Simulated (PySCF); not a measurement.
C2H4AlClO2, singlet, geometry from GFN2-xTB (such geometries of metal compounds can be far from the true shape); PySCF with M062X/6-31G, SS(V)PE(acetonitrile).

Here is a job for PySCF.
```python
from pyscf import gto, scf, dft, solvent

mol = gto.M(
    atom='''
Al    1.00491175    0.02898699    0.78737544
Cl    0.18348354    0.57033855    2.54858598
H     2.46869525   -0.23147191    0.53933919
O     0.07808002   -0.15765738   -0.58852285
C    -0.60151936   -0.48198680   -1.69625012
C    -0.89916732    0.70235533   -2.57648767
O    -0.92210485   -1.61040392   -1.92632384
H    -1.46109093    0.38167112   -3.44838316
H     0.03662110    1.16345806   -2.88544767
H    -1.47097971    1.43603598   -2.01215024
''',
    basis='6-31g',
    verbose=4,
)

mf = dft.RKS(mol)
mf.xc = 'm062x'
mf = mf.PCM()
mf.with_solvent.method = 'SS(V)PE'
mf.with_solvent.eps = 35.688
mf.kernel()
mf.analyze()
```

The log (banner, timings and long lists left out):

```
PySCF version 2.14.0

[INPUT] verbose = 4
[INPUT] num. atoms = 10
[INPUT] num. electrons = 62
[INPUT] charge = 0
[INPUT] spin (= nelec alpha-beta = 2S) = 0
[INPUT] symmetry False subgroup None
[INPUT] Mole.unit = angstrom
[INPUT] Symbol           X                Y                Z      unit          X                Y                Z       unit  Magmom
[...]
nuclear repulsion = 322.958542683689
number of shells = 42
number of NR pGTOs = 196
number of NR cGTOs = 70
basis = 6-31g
ecp = {}

******** <class 'pyscf.solvent._attach_solvent.PCMRKS'> ********
method = PCMRKS
initial guess = minao
damping factor = 0
level_shift factor = 0
DIIS = <class 'pyscf.scf.diis.CDIIS'>
diis_start_cycle = 1
diis_space = 8
diis_damp = 0
SCF conv_tol = 1e-09
SCF conv_tol_grad = None
SCF max_cycles = 50
direct_scf = True
direct_scf_tol = 1e-13
XC library pyscf.dft.libxc version 7.1.2
    S. Lehtola, C. Steigemann, M. J. T. Oliveira, and M. A. L. Marques,  SoftwareX 7, 1–5 (2018)
XC functionals = m062x
    Y. Zhao and D. G. Truhlar,  Theor. Chem. Acc. 120, 215 (2008)
    Y. Zhao and D. G. Truhlar,  Theor. Chem. Acc. 120, 215 (2008)
radial grids:
    Treutler-Ahlrichs [JCP 102, 346 (1995); DOI:10.1063/1.469408] (M4) radial grids

becke partition: Becke, JCP 88, 2547 (1988); DOI:10.1063/1.454033
pruning grids: <function nwchem_prune>
grids dens level: 3
symmetrized grids: False
atomic radii adjust function: <function treutler_atomic_radii_adjust>
small_rho_cutoff = 0
******** <class 'pyscf.solvent.pcm.PCM'> (In testing) ********

WARN: PCM is an experimental feature. It is still in testing.
Features and APIs may be changed in the future.

lebedev_order = 29 (302 grids per sphere)
eps = 35.688
frozen = False
Set gradient conv threshold to 3.16228e-05
Initial guess from minao.
tot grids = 133696
PCM E_diel = -0.000679968234522662
Solvent Energy = -0.000679968234522662
init E= -932.446764735029
[...]
PCM E_diel = -0.0362340571602221
Solvent Energy = -0.0362340571602221
cycle= 1 E= -931.363976136289  delta_E= 1.08  |g|= 0.906  |ddm|= 3.08
[...]
PCM E_diel = -0.00888094320111902
Solvent Energy = -0.00888094320111902
cycle= 2 E= -931.282570309425  delta_E= 0.0814  |g|= 1.18  |ddm|= 1.72
[...]
PCM E_diel = -0.0197911763707769
Solvent Energy = -0.0197911763707769
cycle= 3 E= -931.541963975231  delta_E= -0.259  |g|= 0.107  |ddm|= 0.998
[...]
PCM E_diel = -0.0183589314748432
Solvent Energy = -0.0183589314748432
cycle= 4 E= -931.544069173998  delta_E= -0.00211  |g|= 0.0529  |ddm|= 0.119
[...]
PCM E_diel = -0.01887920953219
Solvent Energy = -0.01887920953219
cycle= 5 E= -931.544569533884  delta_E= -0.0005  |g|= 0.0126  |ddm|= 0.0499
[...]
PCM E_diel = -0.0187370735297457
Solvent Energy = -0.0187370735297457
cycle= 6 E= -931.544612109308  delta_E= -4.26e-05  |g|= 0.00346  |ddm|= 0.0167
[...]
PCM E_diel = -0.0187377152613185
Solvent Energy = -0.0187377152613185
cycle= 7 E= -931.544615617359  delta_E= -3.51e-06  |g|= 0.000674  |ddm|= 0.00661
[...]
PCM E_diel = -0.0187419660505577
Solvent Energy = -0.0187419660505577
cycle= 8 E= -931.544615768467  delta_E= -1.51e-07  |g|= 0.000232  |ddm|= 0.00135
[...]
PCM E_diel = -0.0187396845767323
Solvent Energy = -0.0187396845767323
cycle= 9 E= -931.544615788566  delta_E= -2.01e-08  |g|= 3.28e-05  |ddm|= 0.000476
[...]
PCM E_diel = -0.0187392225056064
Solvent Energy = -0.0187392225056064
cycle= 10 E= -931.544615789177  delta_E= -6.11e-10  |g|= 1.11e-05  |ddm|= 8.99e-05
[...]
PCM E_diel = -0.0187393337483223
Solvent Energy = -0.0187393337483223
Extra cycle  E= -931.544615789203  delta_E= -2.59e-11  |g|= 8.14e-06  |ddm|= 2.29e-05
converged SCF energy = -931.544615789203
**** SCF Summaries ****
Total Energy =                        -931.544615789202794
Nuclear Repulsion Energy =             322.958542683689416
One-electron Energy =                -1926.257097702124611
Two-electron Energy =                  671.772678562980673
Two-electron Coulomb Energy =          748.237714706517863
DFT Exchange-Correlation Energy =      -76.465036143537162
HOMO-LUMO gap [eV] =                     9.739136221223170
**** MO energy ****
[...]
 ** Mulliken pop on meta-lowdin orthogonal AOs  **
 ** Mulliken pop  **
 ** Mulliken atomic charges  **
charge of    0Al =      0.88635
charge of    1Cl =     -0.31310
charge of    2H =     -0.12342
charge of    3O =     -0.57436
charge of    4C =      0.50488
charge of    5C =     -0.35952
charge of    6O =     -0.44942
charge of    7H =      0.13620
charge of    8H =      0.14617
charge of    9H =      0.14622
Dipole moment(X, Y, Z, Debye):  1.99850,  3.17452, -0.79336
```
